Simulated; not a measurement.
C₈H₂₀N₄O₂Ti⁻, that is cis-Ti(OMe)2(fmdMe)2 with one electron more. Total charge -1; doublet. Geometry PBE-D4/def2-SVP; atoms count from 1.

Cartesian coordinates in Å:
```
Ti 0.502 -0.247 0.503
O 1.838 1.123 0.684
C 2.281 1.998 -0.284
H 2.978 1.524 -1.032
H 2.855 2.862 0.155
H 1.446 2.444 -0.890
O 1.620 -1.685 0.985
C 2.987 -1.794 0.832
H 3.501 -0.800 0.909
H 3.287 -2.237 -0.158
H 3.442 -2.463 1.612
N -0.719 0.965 -0.975
C -1.836 1.837 -1.107
C -0.372 0.119 -1.937
N 0.542 -0.780 -1.577
C 1.040 -1.776 -2.467
H -2.694 1.525 -0.454
H -2.234 1.889 -2.154
H -1.588 2.881 -0.797
H -0.845 0.125 -2.960
H 2.119 -1.624 -2.724
H 0.479 -1.811 -3.436
H 0.978 -2.790 -2.008
N -0.728 0.496 2.101
C -0.835 1.588 3.013
C -1.784 -0.216 1.706
N -1.538 -1.174 0.825
C -2.599 -1.802 0.109
H -0.411 1.354 4.023
H -1.894 1.919 3.178
H -0.260 2.464 2.637
H -2.833 0.051 2.026
H -2.627 -1.473 -0.961
H -3.612 -1.581 0.539
H -2.485 -2.912 0.084
```

Single mean-field runs in def2-TZVP are fitted with def2-universal-jkfit. The highest occupied level of the relaxed charge -1 doublet lies above zero (up to 0.24 eV). By energy differences its removal costs 0.45 eV (each at its own geometry, to the charge 0 singlet, at PBE0-D4/def2-TZVP); self-interaction error and the lack of diffuse functions both raise the level. No other spin state of charge -1 was run. The name describes the singlet; other states may take another shape.

(1) Estimate the Mulliken populations of the heavy atoms from the PBE0/def2-TZVP orbitals of the program.

(2) Where does the spin sit?

(3) And the Mayer bond orders between bonded heavy atoms (over 0.3)?

Answers

(1) 
```tsv
atom	charge (e)	spin (α − β)	d electrons
Ti1	0.80	1.03	2.33
O2	-0.57	-0.01	–
C3	-0.12	0.00	–
O7	-0.57	-0.02	–
C8	-0.15	0.00	–
N12	-0.24	-0.02	–
C13	-0.29	0.00	–
C14	0.06	0.06	–
N15	-0.19	-0.04	–
C16	-0.31	0.00	–
N24	-0.25	-0.02	–
C25	-0.30	0.00	–
C26	0.10	0.03	–
N27	-0.22	-0.03	–
C28	-0.28	0.00	–
```
Mulliken values and Mayer orders depend strongly on the basis.

(2) Summed by element: Ti 1.03, O -0.02, C 0.11, H -0.01, N -0.10, of 1 unpaired in all. Largest on single atoms: Ti1 1.03, C14 0.06, N15 -0.04.

(3) Ti1–O2 0.82 (1.92 Å); Ti1–O7 0.84 (1.88 Å); Ti1–N12 0.41 (2.27 Å); Ti1–N15 0.48 (2.15 Å); Ti1–N24 0.47 (2.15 Å); Ti1–N27 0.45 (2.26 Å); O2–C3 1.09 (1.38 Å); O7–C8 1.07 (1.38 Å); N12–C13 1.02 (1.42 Å); N12–C14 1.44 (1.33 Å); C14–N15 1.43 (1.33 Å); N15–C16 1.01 (1.43 Å); N24–C25 1.01 (1.43 Å); N24–C26 1.38 (1.33 Å); C26–N27 1.45 (1.32 Å); N27–C28 1.01 (1.43 Å).
